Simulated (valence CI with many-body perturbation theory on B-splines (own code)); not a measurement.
# Cm LXXV: calculated level list

Computed by relativistic CI+MBPT: four valence electrons over a frozen Dirac-Fock core [Ar], radial functions for each j: 7 s, 7 p, 8 d, 6 f, 4 g, 1 h, with the one-electron correlation potential Σ1, the two-electron term Σ2, the three-electron term Σ3, Breit, model QED; selected CI, second order for the rest, scaled by the run's own slope (own B-spline code, finite nucleus).

The last digits are not significant, and no measured levels were compared; by estimate large intervals hold to a few tenths of a per cent, small ones and those within an open d or f shell to about a per cent. Excitations out of the core, of the other parity, are not computed and may begin above about 344 eV (a cautious bound); beyond it only levels of the ground parity were kept, without lifetimes. Only levels of the ground parity were solved; by the run's estimate the other parity begins above the list, which can be wrong where configurations are misplaced.

Levels 1 to 19 of 19, with energies above the lowest level, (3d3/2^4) J=0. "Leading %" is the weight of the configuration and term that name the level; weights of strongly mixed levels are sums over their largest components and can fall short. In the jj column 3d3/2^4 stands for four electrons in 3d with j = 3/2.

```csv
No.,Configuration,Term,J,E (Ry),Leading %,Leading jj,g
1,3d4,3P,0,0.000,62,3d3/2^4 (100 %),
2,3d4,5D,1,17.296,52,3d3/2^3 3d5/2 (100 %),1.481
3,3d4,1G,4,18.361,27,3d3/2^3 3d5/2 (100 %),1.036
4,3d4,1D,2,18.928,22,3d3/2^3 3d5/2 (99 %),1.153
5,3d4,3F,3,19.219,32,3d3/2^3 3d5/2 (99 %),1.074
6,3d4,5D,2,35.376,62,3d3/2^2 3d5/2^2 (100 %),1.339
7,3d4,5D,0,35.485,68,3d3/2^2 3d5/2^2 (100 %),
8,3d4,3H,4,35.658,41,3d3/2^2 3d5/2^2 (100 %),1.116
9,3d4,5D,3,35.939,47,3d3/2^2 3d5/2^2 (99 %),1.186
10,3d4,3H,5,36.112,65,3d3/2^2 3d5/2^2 (100 %),1.070
11,3d4,1I,6,36.312,57,3d3/2^2 3d5/2^2 (100 %),1.049
12,3d4,3D,1,36.932,47,3d3/2^2 3d5/2^2 (99 %),1.004
13,3d4,3F,3,37.019,44,3d3/2^2 3d5/2^2 (100 %),1.019
14,3d4,3G,4,37.089,49,3d3/2^2 3d5/2^2 (100 %),1.018
15,3d4,3F,2,37.372,34,3d3/2^2 3d5/2^2 (100 %),1.051
16,3d4,3F,2,38.729,57,3d3/2^2 3d5/2^2 (100 %),0.933
17,3d4,3F,4,39.238,64,3d3/2^2 3d5/2^2 (100 %),1.155
18,3d4,1D,2,40.761,55,3d3/2^2 3d5/2^2 (99 %),1.069
19,3d4,1S,0,42.714,62,3d3/2^2 3d5/2^2 (99 %),
```

The ionisation energy to 3d3 2D_3/2 of the next ion comes out as 9627.3 eV (NIST: 9630 ± 90 eV (theoretical)). All 19 levels together are meant to be complete up to 25.278 Ry.

Timing: the calculation behind this took 20 s on one thread of Intel Xeon at 2.3 GHz. The host was shared with other jobs.
